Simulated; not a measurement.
Reactions of CH$_{3}$AlCl$_{2}$S, SMILES `C[S][Al]([Cl])[Cl]`.

Isolated molecules relaxed with PBE0-D4/def2-TZVP; ΔE leaves out vibrations. CBS: MP2 limit from def2 TZ/QZ plus the TZ coupled-cluster correction, frozen cores. This one scheme is used for every species, atoms too. Functionals use def2-TZVPP. No spin–orbit coupling; open shells (•) take unrestricted orbitals. Spin–orbit coupling would lower the free atoms: a little for Al, C, Cl, S. Elements past krypton have def2 core potentials. For Ge, In, Se outer-core shells are correlated without core-valence functions, so the limit isn't a true one: a few kJ/mol of doubt a bond, and 10 to 20 or more in all where bonds break to atoms. Scalar relativity is left out up to krypton. One conformer a species, not always the lowest.

```
                                                                                               reaction  CCSD(T)/CBS(def2) (kJ/mol)
                         `C[S][Al]([Cl])[Cl]` + `C=N[SiH2]Cl` → `C/C=N\[SiH2]Cl` + `[SH][Al]([Cl])[Cl]`                           ?
                                        `C[S][Al]([Cl])[Cl]` + `CCCC` → `C[S][Al]([CH3])[Cl]` + `CCCCl`                         165
`C[S][Al]([Cl])[Cl]` + `[CH3][Ge]([OH])([OH])[OH]` → `C[O][Ge]([CH3])([OH])[OH]` + `[SH][Al]([Cl])[Cl]`                          40
                                            `C[S][Al]([Cl])[Cl]` + H₂Se → `[Cl][Al]([Cl])[SeH]` + CH₃SH                         -13
                                                    `C[S][Al]([Cl])[Cl]` → Al• + C• + 2 Cl• + 3 H• + S•                        2794
                                               `C[S][Al]([Cl])[Cl]` + H–F → `[F][Al]([Cl])[Cl]` + CH₃SH                           ?
                                                    `C[S][Al]([Cl])[Cl]` + H₂ → `[Cl][AlH][Cl]` + CH₃SH                          89
                                                 `C[S][Al]([Cl])[Cl]` + H–F → `C[S][Al]([F])[Cl]` + HCl                         -17
                                        `C[S][Al]([Cl])[Cl]` → `[CH2]` (triplet) + `[SH][Al]([Cl])[Cl]`                           ?
                `C[S][Al]([Cl])[Cl]` + `C#[C][In]([F])[F]` → `C#[C][Al]([Cl])[Cl]` + `C[S][In]([F])[F]`                         -13
```

Task: Fill in the missing values. (Best estimate.)

Result: Computed: `C[S][Al]([Cl])[Cl]` + `C=N[SiH2]Cl` → `C/C=N\[SiH2]Cl` + `[SH][Al]([Cl])[Cl]`: -37.0 kJ/mol; `C[S][Al]([Cl])[Cl]` + H–F → `[F][Al]([Cl])[Cl]` + CH₃SH: -64.9 kJ/mol; `C[S][Al]([Cl])[Cl]` → `[CH2]` (triplet) + `[SH][Al]([Cl])[Cl]`: +417.6 kJ/mol.

Largest T1 diagnostic: 0.018, for Al•.

Wall times of runs on species here (2 to 14 atoms): PBE0-D4/def2-TZVPP single point (22 runs), 0.05 to 17 s each on 2 to 4 threads, plus one NVIDIA H100 GPU for one of the runs; PBE0-D4/def2-TZVP relaxation (22 runs), 0.15 s to 4.9 min each on 2 to 4 threads, plus one NVIDIA H100 GPU for one of the runs; CCSD(T)/def2-TZVPP single point (22 runs), 0.1 s to 7.6 min each on 2 to 4 threads, plus one NVIDIA H100 GPU for 2 of the runs; PBE0-D4/def2-TZVP vibrational analysis (20 runs), 0.15 s to 4.3 min each on 2 to 4 threads. They ran on various AMD EPYC, Arm Neoverse and Intel Xeon processors (where recorded). Some hosts and some GPUs were shared, so the times are rough. The program was a development build.
